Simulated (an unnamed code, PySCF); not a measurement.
Process, species as SMILES: [F][Bi]([F])[F] → [F][Bi]([F])[F] as doublet, charge -1 (an electron is taken up)

Wanted: adiabatic electron affinity (electronic), in eV. Positive where the reaction releases energy. Set-up: no spin-orbit coupling; open shells spin-unrestricted; dispersion terms only where a functional's name holds one; def2 sets with scalar-relativistic core potentials past Kr. First-principles rows: single points at B3LYP-D3(BJ) geometries (unnamed code). The spin state of an ion or metal species was assumed, not searched. The neutral molecule is pyramidal (C3v), and the anion was taken as exactly planar (D3h), which is not shown to be its minimum; a lower-lying bent anion would make the affinity larger.

| species | coefficient | E at BP86/def2-SVP (PySCF), Eh | E at PBE0/def2-TZVPD (unnamed code), Eh |
|---|---|---|---|
| [F][Bi]([F])[F] | +1 | -514.14002 | -514.11360 |
| [F][Bi]([F])[F] as doublet, charge -1 | -1 | -514.17216 | -514.16335 |

 1 Eh = 27.2114 eV.

Q: Work the quantity out at each level.

A: 
- BP86/def2-SVP: the sum of coefficient times E is 0.03214 Eh, or 0.875 eV. Result: 0.87 eV.
- PBE0/def2-TZVPD: the sum of coefficient times E is 0.04975 Eh, or 1.354 eV. Result: 1.35 eV.
